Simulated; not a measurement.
Pd IV, 43 electrons, occupied as [Ar] 3d10 4s2 4p4 4d7 5s2 (not the ground configuration). Calculated with a radial shooting solver on a logarithmic mesh with Libxc functionals: scalar-relativistic Kohn-Sham, SOGGA, spin-polarised, spherical densities, point nucleus; open shells are filled with parallel spins first (spin-orbit coupling, left out, can overturn this in heavy ions).

Local quantities along the radius. ELF = 1/(1 + alpha^2) is the electron localisation function; alpha = (tau - tau_W)/tau_unif compares the Pauli kinetic energy density with that of the uniform gas (summed over spins). tau is taken from the large components.

```
   r/bohr * ELF (the largest magnitude, 0.999, reaches the edge; | marks zero)
 0.002217 |                                                      *
 0.002934 |                                                      *
 0.003913 |                                                      *
 0.005177 |                                                      *
 0.006905 |                                                      *
 0.009136 |                                                      *
  0.01219 |                                                      *
  0.01612 |                                                     *
   0.0215 |                                                   *
  0.02845 |                                         *
  0.03795 |                       *
  0.05021 |                *
  0.06697 |                           *
  0.08861 |                                       *
   0.1182 |                                       *
   0.1564 |                      *
   0.2086 |                 *
    0.276 |                                   *
   0.3681 |                                         *
    0.487 |                         *
   0.6495 |           *
   0.8594 |                                  *
    1.146 |                                   *
    1.517 |                    *
    2.023 |                *
    2.676 |                         *
     3.57 |                                 *
    4.723 |                           *
      6.3 |      *
```

On this mesh the ELF has minima near r = 0.050, 0.18, 0.65, 2.0 bohr, which separate the shells, and maxima near 0.10 (0.76), 0.37 (0.77), 0.99 (0.70), 3.6 (0.62).

Run time: the run behind this took 0.23 s of wall time on one thread (processor not recorded).
